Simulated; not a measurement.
Reactions of C2H6B2O (`CC1BOB1`).

Calculated with an electronic-structure code (gas phase, PBE0-D4/def2-TZVP geometries, no zero-point term in ΔE). CCSD(T)/CBS adds triple-zeta CCSD(T) − MP2 to the extrapolated MP2 energy (def2 sets, frozen cores). This one scheme is used for every species, atoms too. No spin–orbit coupling; open shells (•) take unrestricted orbitals. Spin–orbit coupling would lower the free atoms: a little for B, C, O. Bonds to Br are less sure, by a few kJ/mol each and by 10 to 20 or more in all where they break to atoms, as the def2 sets lack core-valence functions. Scalar relativity is left out up to krypton. Each species was taken in one conformer, which may not be the lowest.

Q: Order these by ΔE at CCSD(T)/CBS, lowest first. (Estimate.)
A. `CC1BOB1` + HBr → `CBr` + `B1CBO1`
B. `CC1BOB1` + H₂ → `B1CBO1` + CH₄
C. `CC1BOB1` → 2 B• + 2 C• + 6 H• + O•
D. `CC1BOB1` + `CC(N)S` → `CSC(C)N` + `B1CBO1`
E. `CC1BOB1` → `B1CBO1` + `[CH2]` (triplet)

A: B (-18.0 kcal/mol), D (-3.8 kcal/mol), A (+2.0 kcal/mol), E (+102.2 kcal/mol), C (+1088.2 kcal/mol).

Largest T1 diagnostic: 0.014, for `B1CBO1`.

Wall-clock times of runs on species here (2 to 14 atoms): PBE0-D4/def2-TZVP relaxation (9 runs), 0.15 to 37 s each on 2 to 4 threads; PBE0-D4/def2-TZVP vibrational analysis (8 runs), 0.15 s to 3.2 min each on 2 threads. They ran on various AMD EPYC, Arm Neoverse and Intel Xeon processors (where recorded). Some hosts were shared, and the program was a development build.
